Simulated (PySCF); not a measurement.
B₂H₄O₄. Atoms are numbered in the order given.

```xyz
10

B     -0.0656     0.8451     0.0000
O     -1.2276     1.5580     0.0000
O      1.1781     1.4369     0.0000
B     -0.0403    -0.8771     0.0000
O      1.1661    -1.5283     0.0000
O     -1.1742    -1.6286     0.0000
H     -1.1278     2.5200     0.0000
H      1.1903     2.4041     0.0000
H      1.8951    -0.8938     0.0000
H     -0.9676    -2.5751     0.0000
```

Coordinates come from a B3LYP-D3(BJ)/def2-SVP optimisation. One conformer was computed; it need not be the lowest.

Level of theory: PBE/def2-TZVP run with PySCF.

ESP charges are fitted to the potential on shells at 1.4 to 2.0 van der Waals radii. Atomic charges (e):

| atom | meta-Löwdin | ESP fit | Löwdin | IAO | Mulliken |
|---|---|---|---|---|---|
| B1 | 0.29 | 0.37 | -0.82 | 0.32 | 0.18 |
| O2 | -0.47 | -0.57 | 0.23 | -0.50 | -0.34 |
| O3 | -0.50 | -0.70 | 0.20 | -0.53 | -0.40 |
| B4 | 0.30 | 0.53 | -0.84 | 0.34 | 0.09 |
| O5 | -0.50 | -0.69 | 0.21 | -0.54 | -0.37 |
| O6 | -0.48 | -0.65 | 0.23 | -0.51 | -0.36 |
| H7 | 0.33 | 0.39 | 0.19 | 0.35 | 0.28 |
| H8 | 0.33 | 0.43 | 0.19 | 0.35 | 0.29 |
| H9 | 0.36 | 0.44 | 0.22 | 0.38 | 0.33 |
| H10 | 0.34 | 0.44 | 0.21 | 0.36 | 0.30 |

Task: Give the Mayer and Wiberg (Löwdin basis) orders of the bonds. (An estimate is asked for; the answer gives what the named calculation found.)

Result: 
```csv
bond,Mayer,Wiberg
B1–O2,1.44,2.01
B1–O3,1.37,1.95
B1–B4,0.93,0.98
B4–O5,1.34,1.98
B4–O6,1.40,2.01
O2–H7,0.88,0.95
O3–H8,0.88,0.95
O5–H9,0.87,0.93
O6–H10,0.87,0.93
```
